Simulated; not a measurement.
SiHMe2I (C2H7ISi). Charge 0, multiplicity 1. Geometry PBE-D4/def2-SVP, basis def2-TZVP.

```
atom   x (Å)   y (Å)   z (Å)
 Si1  -0.498   0.425   0.143
  H2  -1.164   1.587  -0.543
  C3   1.317   0.799   0.474
  H4   1.430   1.719   1.081
  H5   1.853   0.946  -0.487
  H6   1.797  -0.038   1.019
  C7  -0.735  -1.157  -0.848
  H8  -1.810  -1.367  -1.013
  H9  -0.288  -2.022  -0.318
 H10  -0.241  -1.059  -1.838
 I11  -1.661   0.167   2.329
```

```tsv
run	HOMO (eV)	LUMO (eV)
A	-6.99	-0.59
B	-6.25	-1.07
C	-7.13	-0.43
D	-7.38	-0.21
E	-9.97	1.94
F	-6.38	-1.30
```

In the def2 sets I takes a core potential; there is no spin–orbit coupling. LC-ωPBE has ω = 0.4 bohr⁻¹. B3LYP takes the VWN-RPA correlation. HSE06 is defined as in plane-wave codes, on full-range PBE exchange.

Q: The runs used B3LYP, HSE06, LC-ωPBE, LDA (SPW92), PBE, PBE0. Estimate which is which.

A: A HSE06 (range-separated); B PBE (0 % exact exchange); C B3LYP (20 % exact exchange); D PBE0 (25 % exact exchange); E LC-ωPBE (range-separated); F LDA (SPW92) (0 % exact exchange). Exact exchange lowers occupied and raises empty levels; among semilocal functionals meta-GGAs tend to open the gap a little, and such runs are hard to tell apart. The gap grows from 5.09 eV (LDA (SPW92)) to 11.91 eV (LC-ωPBE).

Timing: 6 timed runs behind this (inputs of 11 atoms) needed 1.1 to 3.9 s of wall time each (median 2.4 s), on 4 threads of Arm Neoverse V1. For example: PBE-D4/def2-TZVP single point, 1.8 s; LC-wPBE/def2-TZVP single point, 2.3 s. Each time covers all that its run computed. The hosts were shared, and the program was a development build.
